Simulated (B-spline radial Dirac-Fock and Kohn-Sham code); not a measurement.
## Fr¹²⁺: eigenvalues, ΔSCF and the reference

System: Fr¹²⁺ in the configuration 1s2 2s2 2p6 3s2 3p6 3d10 4s2 4p6 4d10 4f14 5s2 5p6 5d7.

The density-functional columns are spherical, spin-unpolarised Dirac-Kohn-Sham results without Breit or QED terms: −ε is minus the orbital energy of the initial state and ΔSCF the difference of two total energies. The reference in the last column comes from relaxed Dirac-Fock hole states (ΔSCF) with Breit and QED corrections and a finite nucleus. All numbers are from an atomic code on a B-spline grid, in eV; a selection of levels is shown. The Kohn-Sham columns are given as differences from the reference. For the 1s level of heavy atoms much of the gap between ΔSCF and the reference is the Breit and QED part, -605.5 eV here; for other levels the error of the functional can be larger.

| level | LDA −ε − DF | LDA ΔSCF − DF | Dirac-Fock |
| --- | --- | --- | --- |
| 1s | -112.5 | +597.7 | 101339.4 |
| 2s | -186.4 | -46.4 | 18853.7 |
| 2p1/2 | -122.0 | +58.7 | 18114.3 |
| 2p3/2 | -152.5 | -6.4 | 15238.8 |
| 3s | -112.5 | -66.0 | 4865.3 |
| 3p1/2 | -90.3 | -40.4 | 4533.2 |
| 3p3/2 | -90.8 | -46.5 | 3874.3 |
| 3d5/2 | -69.2 | -18.9 | 3207.8 |
| 4s | -67.2 | -43.1 | 1364.4 |
| 4p1/2 | -57.5 | -33.4 | 1217.0 |
| 4p3/2 | -56.6 | -34.0 | 1048.7 |
| 4d5/2 | -42.2 | -20.1 | 779.1 |
| 4f5/2 | -22.3 | +0.1 | 465.9 |
| 4f7/2 | -22.6 | -0.4 | 458.5 |
| 5s | -23.8 | -9.7 | 433.8 |
| 5p1/2 | -17.7 | -4.0 | 375.8 |
| 5p3/2 | -18.0 | -5.2 | 337.6 |
| 5d | -10.2 | +1.4 | 248.3 |

Values without a named source are computed, but for edge energies of neutral atoms, which are taken from tables.
